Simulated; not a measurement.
Cost and result for the atomization energy of `O[SiH]1CB(S)N1` (12 atoms, 12 bonds).

```xyz
12

O     1.1864    2.1981   -0.0017
Si   -0.0596    1.1572   -0.2440
C    -0.3556   -0.1652    1.0306
B    -0.0225   -1.1164   -0.2100
S    -0.0869   -2.9165   -0.3863
N     0.3229   -0.2088   -1.2436
H     1.0329    3.1219   -0.2006
H    -1.2217    1.9539   -0.7287
H     0.3903   -0.1984    1.8276
H    -1.3493   -0.2649    1.4679
H    -0.4357   -3.1745    0.8824
H     0.5988   -0.3865   -2.1935
```

Charge 0, multiplicity 1. Geometry: relaxed with PBE0-D4/def2-TZVP. It is one conformer, not always the lowest. Program: an electronic-structure code. All runs use 4 threads of an AMD EPYC 9R45 on a shared host. Times are those of one run each, without the atoms' runs, and a repeat can differ threefold. Electronic energies, without spin–orbit coupling; frozen cores. CCSD(T)/CBS adds CCSD(T) − MP2 in def2-TZVPP to the MP2 limit, and its time is that of the two runs behind it. T1 = 0.012. B3LYP takes the VWN-RPA correlation (the form of Gaussian; ORCA's B3LYP/G). HSE06 is the plane-wave form, built on full-range PBE exchange.

CCSD(T)/CBS is a level of theory with its own doubt, some kJ/mol a heavy atom from the limit and from the frozen cores, so smaller differences don't rank the functionals.

```csv
level,functions,wall time,atomization (kJ/mol),difference from CCSD(T)/CBS,per bond
LDA (SPW92)/def2-TZVPP,292,0.75 s,5391.8,699.7,58.3
PBE0-D4/def2-TZVPP,292,1.8 s,4709.9,17.8,1.5
HSE06-D4/def2-TZVPP,292,1.9 s,4713.5,21.4,1.8
CAM-B3LYP-D4/def2-TZVPP,292,2.1 s,4713.7,21.6,1.8
r2SCAN-D4/def2-TZVPP (with forces),292,2.4 s,4717.6,25.5,2.1
B3LYP-D4/def2-TZVPP (with forces),292,2.9 s,4688.6,-3.5,-0.3
PBE-QIDH/def2-TZVPP,292,3.1 s,4675.1,-17.0,-1.4
B2PLYP/def2-TZVPP,292,3.1 s,4640.6,-51.5,-4.3
CCSD(T)/def2-SVP,122,3.2 s,4373.0,-319.1,-26.6
ωB97X-V/def2-TZVPP,292,4 s,4720.5,28.4,2.4
MP2/def2-QZVPP,548,13 s,4744.5,52.4,4.4
CCSD(T)/def2-TZVPP,292,99 s,4553.7,-138.4,-11.5
CCSD(T)/CBS(def2),–,110 s,4692.1,0.0,0.0
```

From BLYP to BHLYP (50 % exact exchange), in def2-TZVPP and without D4, the atomization energy moves by −95.5 kJ/mol: exact exchange takes away binding that semilocal exchange gives to molecules. The D4 term adds +50.0 kJ/mol with B3LYP and +26.3 kJ/mol with PBE0; it sums over pairs of atoms, weighted by their polarisabilities, and B3LYP, whose exchange is more repulsive, gets the larger term. At CCSD(T), def2-SVP lies −319.1 kJ/mol from the extrapolated value and def2-TZVPP −138.4 kJ/mol: correlation converges slowly with the basis, and small sets miss more of it in the bonded molecule than in its fragments.
